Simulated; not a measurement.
## Nudged elastic band run: C$_{2}$H$_{6}$InN

The input (input.yaml):

```yaml
crystal:
  periodic: [false, false, false]
  atoms:
    - { symbol: C, position_ang: [1.214184, -1.037926, -0.24766] }
    - { symbol: C, position_ang: [-0.16906, -1.005207, 0.358033] }
    - { symbol: "N", position_ang: [-0.943079, -0.039932, 0.431226] }
    - { symbol: In, position_ang: [-1.298911, 1.925863, 0.03522] }
    - { symbol: H, position_ang: [1.257562, -1.78006, -1.049225] }
    - { symbol: H, position_ang: [1.494638, -0.06369, -0.649974] }
    - { symbol: H, position_ang: [1.94817, -1.336827, 0.505386] }
    - { symbol: H, position_ang: [-0.477386, -1.981443, 0.769585] }
    - { symbol: H, position_ang: [-0.9004, 3.046307, 1.291366] }
    - { symbol: H, position_ang: [-2.125707, 2.272926, -1.443968] }
basis:
  gaussian: { orbitals: def2-SVP }
hamiltonian:
  xc: hf
neb:
  order_check: false
  images: 7
  f_tol: 0.05
  max_iterations: 60
  final_atoms:
    - { symbol: C, position_ang: [0.8600137, -0.81025962, -0.41163668] }
    - { symbol: C, position_ang: [-0.04277322, -0.58297227, 0.75499843] }
    - { symbol: "N", position_ang: [-0.82545478, 0.39415509, 0.86119293] }
    - { symbol: In, position_ang: [-1.56780138, 2.59316236, -0.54469547] }
    - { symbol: H, position_ang: [0.64565395, -1.78511161, -0.855334] }
    - { symbol: H, position_ang: [0.73960407, -0.03105052, -1.15970047] }
    - { symbol: H, position_ang: [1.89698852, -0.83454412, -0.06846778] }
    - { symbol: H, position_ang: [0.01074471, -1.33535883, 1.5473535] }
    - { symbol: H, position_ang: [-1.34870975, 0.37075417, 1.72165754] }
    - { symbol: H, position_ang: [-0.36825482, 2.02123636, -1.84537902] }
  initial_path:
    images:
      - { positions_ang: [[1.214184, -1.037926, -0.24766], [-0.16906, -1.005207, 0.358033], [-0.943079, -0.039932, 0.431226], [-1.298911, 1.925863, 0.03522], [1.257562, -1.78006, -1.049225], [1.494638, -0.06369, -0.649974], [1.94817, -1.336827, 0.505386], [-0.477386, -1.981443, 0.769585], [-0.9004, 3.046307, 1.291366], [-2.125707, 2.272926, -1.443968]] }
      - { positions_ang: [[1.13547627, -0.983897, -0.28636606], [-0.14796009, -0.94768063, 0.45087115], [-0.93539833, 0.00086473, 0.57208929], [-1.27545737, 1.91988585, 0.0044899], [1.12112635, -1.76113837, -1.04079517], [1.3240641, -0.02764777, -0.74137137], [1.93908141, -1.22802682, 0.37784449], [-0.37035865, -1.89924845, 0.92443802], [-1.08083874, 2.59371957, 1.21175501], [-1.70972394, 2.3331799, -1.47296626]] }
      - { positions_ang: [[1.05676853, -0.92986801, -0.32507212], [-0.12686019, -0.89015426, 0.54370929], [-0.92771767, 0.04166146, 0.71295258], [-1.25200374, 1.9139087, -0.02624021], [0.98469069, -1.74221674, -1.03236533], [1.15349021, 0.00839445, -0.83276874], [1.92999282, -1.11922664, 0.25030299], [-0.26333129, -1.8170539, 1.07929104], [-1.26127749, 2.14113214, 1.13214402], [-1.29374088, 2.3934338, -1.50196452]] }
      - { positions_ang: [[0.9780608, -0.87583901, -0.36377818], [-0.10576028, -0.83262789, 0.63654744], [-0.920037, 0.0824582, 0.85381587], [-1.2285501, 1.90793155, -0.05697031], [0.84825504, -1.72329512, -1.0239355], [0.98291631, 0.04443668, -0.9241661], [1.92090423, -1.01042646, 0.12276148], [-0.15630394, -1.73485935, 1.23414405], [-1.44171623, 1.68854471, 1.05253303], [-0.87775782, 2.4536877, -1.53096278]] }
      - { positions_ang: [[0.89935306, -0.82181002, -0.40248423], [-0.08466037, -0.77510152, 0.72938559], [-0.91235633, 0.12325493, 0.99467916], [-1.20509647, 1.9019544, -0.08770042], [0.71181939, -1.70437349, -1.01550566], [0.81234241, 0.0804789, -1.01556347], [1.91181564, -0.90162628, -0.00478002], [-0.04927659, -1.6526648, 1.38899707], [-1.62215498, 1.23595727, 0.97292204], [-0.46177476, 2.51394161, -1.55996104]] }
      - { positions_ang: [[0.88951822, -0.81892242, -0.40477234], [-0.07418859, -0.72706921, 0.7357888], [-0.89063094, 0.19097997, 0.9613076], [-1.2957727, 2.07475639, -0.20194918], [0.69527803, -1.72455802, -0.97546275], [0.79415783, 0.05259655, -1.05159772], [1.90810886, -0.88485574, -0.02070196], [-0.03427126, -1.57333831, 1.42858618], [-1.55379367, 1.0196565, 1.16010591], [-0.43839478, 2.39076529, -1.63131554]] }
      - { positions_ang: [[0.87968338, -0.81603482, -0.40706045], [-0.0637168, -0.6790369, 0.74219201], [-0.86890556, 0.25870501, 0.92793604], [-1.38644893, 2.24755838, -0.31619794], [0.67873667, -1.74474255, -0.93541983], [0.77597324, 0.02471419, -1.08763197], [1.90440208, -0.8680852, -0.0366239], [-0.01926594, -1.49401181, 1.46817529], [-1.48543236, 0.80335572, 1.34728979], [-0.41501479, 2.26758898, -1.70267003]] }
      - { positions_ang: [[0.86984854, -0.81314722, -0.40934857], [-0.05324501, -0.63100458, 0.74859522], [-0.84718017, 0.32643005, 0.89456448], [-1.47712515, 2.42036037, -0.43044671], [0.66219531, -1.76492708, -0.89537691], [0.75778866, -0.00316816, -1.12366622], [1.9006953, -0.85131466, -0.05254584], [-0.00426061, -1.41468532, 1.50776439], [-1.41707106, 0.58705494, 1.53447366], [-0.39163481, 2.14441267, -1.77402452]] }
      - { positions_ang: [[0.8600137, -0.81025962, -0.41163668], [-0.04277322, -0.58297227, 0.75499843], [-0.82545478, 0.39415509, 0.86119293], [-1.56780138, 2.59316236, -0.54469547], [0.64565395, -1.78511161, -0.855334], [0.73960407, -0.03105052, -1.15970047], [1.89698852, -0.83454412, -0.06846778], [0.01074471, -1.33535883, 1.5473535], [-1.34870975, 0.37075417, 1.72165754], [-0.36825482, 2.02123636, -1.84537902]] }
```

Launched with:

```bash
$ dft run input.yaml --threads 2 --pin off --max-ram 3072MiB --backend cpu --events-out ev --progress --plain --runs-dir out
```

Output, in part (warnings, iteration lines, the closing report on the highest movable image, with atoms numbered from 0):

```
NEB end point (image 0): max|allowed force component| = 1.717e-3 eV/Å (the criterion of neb.relax_end_points is 1.000e-2)
NEB end point (image 8): max|allowed force component| = 1.360e-2 eV/Å (the criterion of neb.relax_end_points is 1.000e-2)
NEB iter   1: max|band force component| = 2.538e1 eV/Å  barrier→ = 7.4888 eV  barrier← = 8.2888 eV  Δτ_max = 0.1995 Å  (372 SCF iters)
NEB iter   2: max|band force component| = 6.634e0 eV/Å  barrier→ = 3.7323 eV  barrier← = 4.5323 eV  Δτ_max = 0.1970 Å  (270 SCF iters)
NEB iter   3: max|band force component| = 4.006e0 eV/Å  barrier→ = 3.2219 eV  barrier← = 4.0219 eV  Δτ_max = 0.2000 Å  (262 SCF iters)
NEB iter   4: max|band force component| = 2.603e0 eV/Å  barrier→ = 2.6925 eV  barrier← = 3.4925 eV  Δτ_max = 0.1987 Å  (256 SCF iters)
NEB iter   5: max|band force component| = 1.190e0 eV/Å  barrier→ = 2.4038 eV  barrier← = 3.2038 eV  Δτ_max = 0.1975 Å  (262 SCF iters)
NEB iter   6: max|band force component| = 1.539e0 eV/Å  barrier→ = 2.7524 eV  barrier← = 3.5524 eV  Δτ_max = 0.1007 Å  (259 SCF iters)
NEB iter   7: max|band force component| = 8.374e-1 eV/Å  barrier→ = 2.4696 eV  barrier← = 3.2695 eV  Δτ_max = 0.1019 Å  (263 SCF iters)
NEB iter   8: max|band force component| = 8.106e-1 eV/Å  barrier→ = 2.0213 eV  barrier← = 2.8212 eV  Δτ_max = 0.1006 Å  (261 SCF iters)
NEB iter   9: max|band force component| = 2.226e0 eV/Å  barrier→ = 2.0275 eV  barrier← = 2.8275 eV  CI = image 4  Δτ_max = 0.1001 Å  (261 SCF iters)
NEB iter  10: max|band force component| = 2.294e0 eV/Å  barrier→ = 2.2110 eV  barrier← = 3.0110 eV  CI = image 4  Δτ_max = 0.1991 Å  (254 SCF iters)
NEB iter  11: max|band force component| = 1.891e0 eV/Å  barrier→ = 2.6307 eV  barrier← = 3.4307 eV  CI = image 4  Δτ_max = 0.2000 Å  (253 SCF iters)
NEB iter  12: max|band force component| = 7.739e-1 eV/Å  barrier→ = 2.8859 eV  barrier← = 3.6859 eV  CI = image 4  Δτ_max = 0.1742 Å  (252 SCF iters)
NEB iter  13: max|band force component| = 9.230e-1 eV/Å  barrier→ = 2.8640 eV  barrier← = 3.6640 eV  CI = image 4  Δτ_max = 0.0881 Å  (264 SCF iters)
NEB iter  14: max|band force component| = 6.228e-1 eV/Å  barrier→ = 2.8276 eV  barrier← = 3.6276 eV  CI = image 4  Δτ_max = 0.0882 Å  (252 SCF iters)
NEB iter  15: max|band force component| = 3.225e-1 eV/Å  barrier→ = 2.7970 eV  barrier← = 3.5970 eV  CI = image 4  Δτ_max = 0.0882 Å  (255 SCF iters)
NEB iter  16: max|band force component| = 2.903e-1 eV/Å  barrier→ = 2.7829 eV  barrier← = 3.5829 eV  CI = image 4  Δτ_max = 0.0883 Å  (247 SCF iters)
NEB iter  17: max|band force component| = 2.265e-1 eV/Å  barrier→ = 2.7748 eV  barrier← = 3.5748 eV  CI = image 4  Δτ_max = 0.0879 Å  (252 SCF iters)
NEB iter  18: max|band force component| = 1.152e-1 eV/Å  barrier→ = 2.7687 eV  barrier← = 3.5687 eV  CI = image 4  Δτ_max = 0.1711 Å  (253 SCF iters)
NEB iter  19: max|band force component| = 1.238e-1 eV/Å  barrier→ = 2.7638 eV  barrier← = 3.5638 eV  CI = image 4  Δτ_max = 0.1128 Å  (256 SCF iters)
NEB iter  20: max|band force component| = 1.801e-1 eV/Å  barrier→ = 2.7624 eV  barrier← = 3.5624 eV  CI = image 4  Δτ_max = 0.0569 Å  (261 SCF iters)
NEB iter  21: max|band force component| = 1.189e-1 eV/Å  barrier→ = 2.7621 eV  barrier← = 3.5621 eV  CI = image 4  Δτ_max = 0.0284 Å  (253 SCF iters)
NEB iter  22: max|band force component| = 1.581e-1 eV/Å  barrier→ = 2.7615 eV  barrier← = 3.5615 eV  CI = image 4  Δτ_max = 0.0141 Å  (214 SCF iters)
NEB iter  23: max|band force component| = 1.057e-1 eV/Å  barrier→ = 2.7614 eV  barrier← = 3.5614 eV  CI = image 4  Δτ_max = 0.0142 Å  (204 SCF iters)
NEB iter  24: max|band force component| = 7.848e-2 eV/Å  barrier→ = 2.7613 eV  barrier← = 3.5613 eV  CI = image 4  Δτ_max = 0.0142 Å  (208 SCF iters)
NEB iter  25: max|band force component| = 4.225e-2 eV/Å  barrier→ = 2.7612 eV  barrier← = 3.5612 eV  CI = image 4  Δτ_max = 0.0000 Å  (483 SCF iters)
Total energy: -8779.28836091 eV, -322.6328964480 hartree
Atom 0 at     1.118465    -1.128961    -0.320683 Å, force     0.009440     0.006786     0.016989 eV/Å
Atom 1 at    -0.118839    -0.742068     0.450799 Å, force    -0.016825     0.009081    -0.023124 eV/Å
Atom 2 at    -0.819117     0.268875     0.246305 Å, force     0.014232    -0.019375     0.003906 eV/Å
Atom 3 at    -1.217087     2.436468     0.045981 Å, force     0.001114     0.005338    -0.003175 eV/Å
Atom 4 at     1.022139    -2.145394    -0.710254 Å, force    -0.000254     0.001276    -0.001015 eV/Å
Atom 5 at     1.290260    -0.441574    -1.147985 Å, force     0.000360    -0.002016     0.000005 eV/Å
Atom 6 at     1.990201    -1.118605     0.341286 Å, force    -0.004583    -0.003444    -0.008880 eV/Å
Atom 7 at    -0.380515    -1.448130     1.254086 Å, force     0.001035    -0.000155     0.007306 eV/Å
Atom 8 at    -1.372104     1.224034     1.388847 Å, force    -0.003299     0.004083     0.006416 eV/Å
Atom 9 at    -1.513393     3.095367    -1.548392 Å, force    -0.001219    -0.001574     0.001571 eV/Å
Dipole moment:     0.188564     0.020559     0.001878 e Å
```

The run converged. Neighbouring images differ by up to 3.1 eV, so the band resolves the path poorly. A vibrational analysis at the climbing image gives one clearly imaginary mode, 1730i cm⁻¹: a first-order saddle point. The orbitals stay closed-shell, which can raise the energy where a bond breaks towards radicals; this wasn't checked here.

Final band (atoms are numbered from 1 in the order of the input):

```tsv
image	path coordinate (Å)	energy (kJ/mol)	N3–In4 (Å)	In4–H9 (Å)	N3–H9 (Å)
0	0.00	0.0	2.04	1.73	3.20
1	0.81	3.0	2.03	1.73	3.14
2	1.61	22.0	2.02	1.72	2.94
3	2.42	97.3	2.04	1.70	2.40
4	3.22	266.4	2.21	1.82	1.59
5	4.05	-30.2	2.56	2.50	1.02
6	4.88	-67.4	2.80	3.10	1.01
7	5.71	-74.3	2.75	3.17	1.01
8	6.54	-77.2	2.71	3.18	1.01
```

Run time: 4.1 min on 2 threads of AMD EPYC 7B13 (Zen 3), on a shared host, peak memory 0.23 GiB.
